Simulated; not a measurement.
CHAuOS⁺, that is Au(CO)(SH) with one electron fewer, relaxed as a doublet with UKS PBE-D4/def2-TZVP, starting from the PBE-D4/def2-TZVP geometry of the neutral singlet. Force threshold 0.02 eV/Å.

In the def2 sets Au takes a core potential; there is no spin–orbit coupling. The relaxation made no stability test and no search for a lower SCF solution. No other spin state of charge 1 was run.

Start:

```xyz
5

Au   -0.064    0.249   -0.023
C     1.786    0.248   -0.508
O     2.895    0.227   -0.795
S    -2.261    0.304    0.544
H    -2.356   -1.029    0.783
```

```
step  energy (eV)  largest force component (eV/Å)  SCF passes
   1  -17616.8845                           2.747          20
   2  -17616.9261                           0.544          23
   3  -17616.9372                           0.188          22
   4  -17616.9384                           0.091          23
   5  -17616.9385                           0.161          22
   6  -17616.9387                           0.003          24
```

Force components are those of the run's own axes.

End:

```xyz
5

Au   -0.0691    0.2344   -0.0196
C     1.8445    0.2486   -0.5232
O     2.9367    0.2521   -0.8099
S    -2.2794    0.3001    0.5488
H    -2.4327   -1.0353    0.8038
```

By distances, no bond broke or formed. The bond that changes most is Au1–C2, from 1.91 to 1.98 Å (atoms count from 1).

No frequencies were taken in this run, so the end may be a saddle point.

Hardware: 4 threads of Arm Neoverse V2 on a shared host. Wall time 8.5 s.
